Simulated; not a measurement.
# Ligand exchange: Cd(CH3)(SH) + GaH2(SH) → Cd(SH)2 + GaH2(CH3)

Species: Cd(CH3)(SH), singlet; GaH2(SH), singlet; Cd(SH)2, singlet; GaH2(CH3), singlet. The partners trade CH3 for SH: Cd–CH3 and Ga–SH bonds give way to Cd–SH and Ga–CH3.

Shapes, held fixed at every level: PBE0-D4/def2-TZVP. Programs: an electronic-structure code. Electronic energies: no zero-point or thermal term.

```csv
level,kind,ΔE (kJ/mol),less CCSD(T)/def2-TZVPP,core time (sum over the molecules)
SPW92/def2-TZVPP,LDA,+17.4,+3.8,8.3 s
PBE-D4/def2-TZVPP,GGA,+14.1,+0.5,17 s
B3LYP-D4/def2-TZVPP,global hybrid,+10.1,-3.5,30 s
BHLYP-D4/def2-TZVPP,global hybrid,+4.8,-8.8,21 s
wB97M-V/def2-TZVPP,range-separated hybrid,+7.0,-6.6,75 s
wB97X-V/def2-TZVPP,range-separated hybrid,+6.6,-7.0,61 s
MP2/def2-TZVPP,perturbation theory,+16.6,+3.0,–
CCSD(T)/def2-TZVPP,coupled cluster or CI,+13.6,0.0,7.2 min
```

The highest level, CCSD(T)/def2-TZVPP, gives ΔE = +13.6 kJ/mol; the levels span +4.8 to +17.4. The column of differences is taken from that level and isn't an error. No measured value is set beside it here. For atoms past krypton def2 sets carry core potentials with scalar relativity. Relativity is left out for Ga unless named. Correlated rows may include outer-core shells of Cd, Ga, which these sets cover unevenly. Core time is wall time times threads, on shared x86 and Arm servers, and rough.

Time and hardware: 30 timed runs behind this (inputs of 5 to 7 atoms) took 0.65 s to 1.9 min of wall time each (median 4.4 s), on 2 threads (processor not recorded). Of these: PBE-D4/def2-TZVPP single point (4 runs), 1.3 to 3.3 s each; CCSD(T)/def2-TZVPP single point (4 runs), 10 s to 1.9 min each. The times give a sense of scale, and aren't a controlled comparison. The program was a development build.
